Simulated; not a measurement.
Po, configuration [Xe] 4f14 5d10 6s1.75 6p4 5f0.25 (fractional occupations, a model configuration).

All-electron calculation, scalar-relativistic Kohn-Sham, LDA (Slater exchange, VWN5 correlation), spin-polarised, spherical densities, point nucleus; open shells are filled with parallel spins first (spin-orbit coupling, left out, can overturn this in heavy ions). Program: a radial shooting solver on a logarithmic mesh with Libxc functionals.

Energy parts (eV):
part                       energy
total                  -603572.92
kinetic                 687240.35
electron-nucleus      -1510958.09
Hartree                 230787.93
exchange-correlation    -10643.11

Orbitals (lengths in bohr, moments of r in powers of bohr; r(90%) holds 90 % of the orbital's charge):
orbital  occ.  eigenvalue (eV)  r(90%)
1s up       1        -93220.47  0.0285
1s down     1        -93220.43  0.0285
2s up       1        -16827.62   0.102
2s down     1        -16827.60   0.102
2p up       3        -14355.90  0.0975
2p down     3        -14355.87  0.0975
3s up       1        -4085.387   0.248
3s down     1        -4085.361   0.248
3p up       3        -3382.036   0.256
3p down     3        -3382.008   0.256
3d up       5        -2686.520   0.240
3d down     5        -2686.495   0.240
4s up       1        -951.0431   0.530
4s down     1        -951.0020   0.530
4p up       3        -720.6582   0.573
4p down     3        -720.6134   0.573
4d up       5        -460.9827   0.616
4d down     5        -460.9332   0.616
4f up       7        -175.7098   0.677
4f down     7        -175.6558   0.677
5s up       1        -174.3790    1.15
5s down     1        -174.2673    1.15
5p up       3        -108.5324    1.32
5p down     3        -108.3967    1.32
5d up       5         -35.6476    1.76
5d down     5         -35.3315    1.75
6s up       1         -19.6381    2.96
6s down  0.75         -18.5451    2.95
6p up       3          -8.0191    4.05
6p down     1          -6.8837    4.17
5f up    0.25          -0.1872    50.4
5f down     0          -0.1698    50.7

The highest occupied level is 5f up at -0.187 eV. Summed over all electrons, <r^2> = 473.3 bohr^2, which gives a Langevin (diamagnetic) susceptibility term of -375 x 10^-6 cm^3/mol. Spin moment in Bohr magnetons: 2.5. The density falls to 0.001 e/bohr^3 at r = 4.63 bohr.

The calculation behind this took 0.51 s (wall time) on one thread (processor not recorded).
